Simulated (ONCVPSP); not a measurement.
## Scattering properties, ONCV potential for gadolinium

Gd (Z = 64), optimised norm-conserving Vanderbilt (ONCV), made with ONCVPSP 4.0.1 (PBE, scalar-relativistic). Core [Kr] 4d10, reference 4f6 5s2 5p6 5d2 6s2. Waves: 5s+6s: rc 1.80 bohr, ncon 4, nbas 8, qcut 5.7 1/bohr, 2 projectors; 5p: rc 1.65 bohr, ncon 4, nbas 7, qcut 4.1 1/bohr, 2 projectors, debl 1.9 Ha; 5d: rc 2.60 bohr, ncon 4, nbas 9, qcut 6.6 1/bohr, 1 projector; 4f: rc 1.15 bohr, ncon 4, nbas 8, qcut 13.7 1/bohr, local. Local part: the f channel. Core correction: none.

The phase is arctan(r·R′/R) of the radial function R(r), unwrapped; energies in Ha, scanned from -3 to 5 Ha. A pole is an energy at which the radial function vanishes at the test radius. The pseudo phase is shifted by a multiple of π to meet the all-electron one at the reference energy, and phase errors are pseudo minus all-electron; the curves can meet again beyond the range given. Levels narrower than the energy grid can be missing from the lists of poles.

```csv
channel,radius (bohr),reference energy (Ha),"poles, all-electron","poles, pseudo",unbroken range about the reference energy with phases within 0.05 rad,phase error 1 Ha above the reference energy (rad)
s,1.83,-0.16,-1.22,-1.22,the whole range,-0.000
p,1.67,-1.10,0.75,0.75,the whole range,-0.000
d,2.64,-0.13,"0.36, 3.89","-1.09, 0.37, 3.96",-1.1 to 1.3,+0.009
f,1.17,-0.56,0.47,0.63,-1.2 to 1.0,+0.028
```

Note: ghosts flagged at negative energy: s at -473.9 eV, p at -113.9 eV, d at -29.4 eV; no localised positive-energy state flagged. A true bound ghost makes a file unfit for plane-wave use.

Phases in the s channel:

```csv
E (Ha),all-electron,pseudo
-2.98,0.681,0.681
-2.54,-0.334,-0.334
-2.10,-1.174,-1.174
-1.66,-1.445,-1.445
-1.22,-1.571,-1.571
-0.78,-1.653,-1.653
-0.34,-1.721,-1.721
0.10,-1.791,-1.791
0.54,-1.877,-1.877
0.98,-2.003,-2.004
1.42,-2.228,-2.230
1.86,-2.701,-2.713
2.30,-3.489,-3.513
2.74,-4.035,-4.055
3.18,-4.288,-4.304
3.62,-4.420,-4.434
4.06,-4.500,-4.514
4.50,-4.554,-4.569
4.94,-4.594,-4.612
```

The ONCVPSP run behind this took 5.3 s of wall time on one thread (processor not recorded).
